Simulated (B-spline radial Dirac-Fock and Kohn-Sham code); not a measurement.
**Elastic scattering of 142 keV positrons by the free radon atom**

Level of theory: relativistic (Dirac) partial waves in the static field of the Dirac-Fock atom, without polarisation or absorption potentials; a radial B-spline solver.

Input file task.json (cfg lists n, l and occupation; rrms is the nuclear radius in fm):

```json
{"items": [{
  "Z": 86,
  "q": 0,
  "cfg": [[1, 0, 2], [2, 0, 2], [2, 1, 6], [3, 0, 2], [3, 1, 6], [3, 2, 10], [4, 0, 2], [4, 1, 6], [4, 2, 10], [4, 3, 14], [5, 0, 2], [5, 1, 6], [5, 2, 10], [6, 0, 2], [6, 1, 6]],
  "A": 222,
  "rrms": 5.6915,
  "do": "elastic",
  "energies": [[142000.0, 1]],
  "theta": [0, 1, 2, 3, 5, 7, 10, 15, 20, 25, 30, 40, 50, 60, 70, 80, 90, 100, 110, 120, 130, 140, 150, 160, 170, 180]
}]}
```

Run with: `python xray2_run.py task.json out`

```tsv
θ (°)	dσ/dΩ (a₀²/sr)	Sherman function
0	896	0.000
1	159	0.000
2	29.8	0.000
3	9.37	0.000
5	1.91	0.000
7	0.624	0.001
10	0.184	0.001
15	0.0428	0.002
20	0.0149	0.003
25	0.00655	0.005
30	0.00330	0.006
40	0.00111	0.010
50	0.000476	0.014
60	0.000241	0.018
70	0.000138	0.021
80	8.60e-05	0.024
90	5.78e-05	0.027
100	4.12e-05	0.028
110	3.10e-05	0.028
120	2.45e-05	0.027
130	2.01e-05	0.025
140	1.72e-05	0.021
150	1.53e-05	0.017
160	1.41e-05	0.012
170	1.34e-05	0.006
180	1.31e-05	0.000
```

The total elastic cross section is 0.746 a₀², the first transport cross section 0.00231 a₀² and the second, weighted with (3/2) sin²θ, 0.00585 a₀². The mean deflection is ⟨1 − cos θ⟩ = 0.00309, and 0.023 % of the collisions scatter beyond 90°.

Phase shifts modulo π (rad) for κ = −1 to −5: -0.196, 0.504, 0.902, 1.175, 1.380.

Values without a named source are computed, but for edge energies of neutral atoms, which are taken from tables.
